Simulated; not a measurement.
Results of a calculation; reference values are marked as such.
The radium ion Ra63+, 25 electrons, occupied as [Ne] 3p6 3d9 (not the ground configuration). Code: a radial shooting solver on a logarithmic mesh with Libxc functionals. Model: Dirac Kohn-Sham, BP86, spin-unpolarised, spherical densities, finite nucleus; open shells fill j = l - 1/2 first; Fermi nuclear charge, rms radius 5.7211 fm.

Radial electron density D(r) = 4 pi r^2 rho(r):

r (bohr),D(r) (e/bohr)
0.0007065,10.71
0.0008769,14.52
0.001088,19.54
0.001351,26.03
0.001676,34.28
0.002081,44.52
0.002582,56.82
0.003205,70.99
0.003977,86.44
0.004936,102.0
0.006176,116.3
0.007665,126.2
0.009513,130.2
0.01181,127.9
0.01465,121.3
0.01819,115.4
0.02257,116.5
0.02801,127.9
0.03477,145.2
0.04315,156.6
0.05355,151.3
0.06646,132.4
0.08249,117.2
0.1024,117.2
0.1271,119.1
0.1577,99.31
0.1957,58.68
0.2429,22.24
0.3015,4.896
0.3741,0.5565
0.4643,0.02812

D(r) has 3 maxima, at r = 0.00974, 0.0453, 0.119 bohr, and minima at 0.0199, 0.0908 bohr, inside which lie 2.07, 11.64 electrons.

The run behind this took 0.05 s (wall time) on one thread (processor not recorded).
